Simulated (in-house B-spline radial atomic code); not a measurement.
# Th III (Th2+): [Rn] 5f1 6d1

All numbers are computed (Dirac-Kohn-Sham LC-wPBE, spherical fractional occupations; Fermi nucleus of rms radius 5.7848 fm) with a B-spline radial code for spherical atoms, not measured.

Effective charges: Z_r = [3n² - l(l+1)]/(2<r>) from the radius, Z_e = n√(-2ε) from the energy, and Slater's rules. Values are occupation-weighted means over j. An effective charge above Z reflects the relativistic contraction of the inner shells.

```json
{"shell": "1s", "electrons": "2", "ε (eV)": "-109680", "<r> (bohr)": "0.01411", "Z_r": "106.33", "Z_e": "89.79", "Slater": "89.70"}
{"shell": "2s", "electrons": "2", "ε (eV)": "-20330", "<r> (bohr)": "0.05847", "Z_r": "102.61", "Z_e": "77.31", "Slater": "85.85"}
{"shell": "2p", "electrons": "6", "ε (eV)": "-17318", "<r> (bohr)": "0.0541", "Z_r": "92.43", "Z_e": "71.35", "Slater": "85.85"}
{"shell": "3s", "electrons": "2", "ε (eV)": "-5105.6", "<r> (bohr)": "0.1521", "Z_r": "88.75", "Z_e": "58.11", "Slater": "78.75"}
{"shell": "3p", "electrons": "6", "ε (eV)": "-4249", "<r> (bohr)": "0.155", "Z_r": "80.65", "Z_e": "53.02", "Slater": "78.75"}
{"shell": "3d", "electrons": "10", "ε (eV)": "-3353.2", "<r> (bohr)": "0.1422", "Z_r": "73.84", "Z_e": "47.10", "Slater": "68.85"}
{"shell": "4s", "electrons": "2", "ε (eV)": "-1294.7", "<r> (bohr)": "0.3316", "Z_r": "72.37", "Z_e": "39.02", "Slater": "62.25"}
{"shell": "4p", "electrons": "6", "ε (eV)": "-1010.2", "<r> (bohr)": "0.3543", "Z_r": "64.92", "Z_e": "34.47", "Slater": "62.25"}
{"shell": "4d", "electrons": "10", "ε (eV)": "-679.11", "<r> (bohr)": "0.3708", "Z_r": "56.63", "Z_e": "28.26", "Slater": "50.85"}
{"shell": "4f", "electrons": "14", "ε (eV)": "-342.49", "<r> (bohr)": "0.3708", "Z_r": "48.54", "Z_e": "20.07", "Slater": "39.45"}
{"shell": "5s", "electrons": "2", "ε (eV)": "-296.56", "<r> (bohr)": "0.6991", "Z_r": "53.64", "Z_e": "23.34", "Slater": "32.35"}
{"shell": "5p", "electrons": "6", "ε (eV)": "-208.79", "<r> (bohr)": "0.7828", "Z_r": "46.63", "Z_e": "19.59", "Slater": "32.35"}
{"shell": "5d", "electrons": "10", "ε (eV)": "-105.22", "<r> (bohr)": "0.9341", "Z_r": "36.94", "Z_e": "13.90", "Slater": "18.85"}
{"shell": "6s", "electrons": "2", "ε (eV)": "-62.026", "<r> (bohr)": "1.566", "Z_r": "34.48", "Z_e": "12.81", "Slater": "11.40"}
{"shell": "6p", "electrons": "6", "ε (eV)": "-39.491", "<r> (bohr)": "1.88", "Z_r": "28.19", "Z_e": "10.22", "Slater": "11.40"}
{"shell": "6d", "electrons": "1", "ε (eV)": "-11.035", "<r> (bohr)": "3.01", "Z_r": "16.95", "Z_e": "5.40", "Slater": "3.00"}
{"shell": "5f", "electrons": "1", "ε (eV)": "-9.6032", "<r> (bohr)": "1.742", "Z_r": "18.08", "Z_e": "4.20", "Slater": "12.00"}
```

The least bound orbital is 5f7/2 at -9.369 eV, while the most diffuse is 6d5/2 (<r> = 3.055 bohr against 1.77 bohr): energy order and size order differ.

Spin-orbit splittings of the orbital energies (j = l + 1/2 above j = l - 1/2 when positive): 2p 3432 eV, 3p 786.1 eV, 3d 161.3 eV, 4p 202.5 eV, 4d 37.47 eV, 4f 9.554 eV, 5p 46.19 eV, 5d 6.797 eV, 6p 7.891 eV, 6d 0.4103 eV, 5f 0.5461 eV.

For the 1s electron the small component carries 12.1 % of the norm, the zero-frequency Breit interaction raises the level by 473.4 eV, self-energy by 320.7 eV, and vacuum polarisation lowers it by 77.44 eV.

Caution: exact exchange at fractional occupations of open shells leaves self-interaction of up to several eV.

Timing: the run behind this took 16 s (wall time) on one thread (processor not recorded).
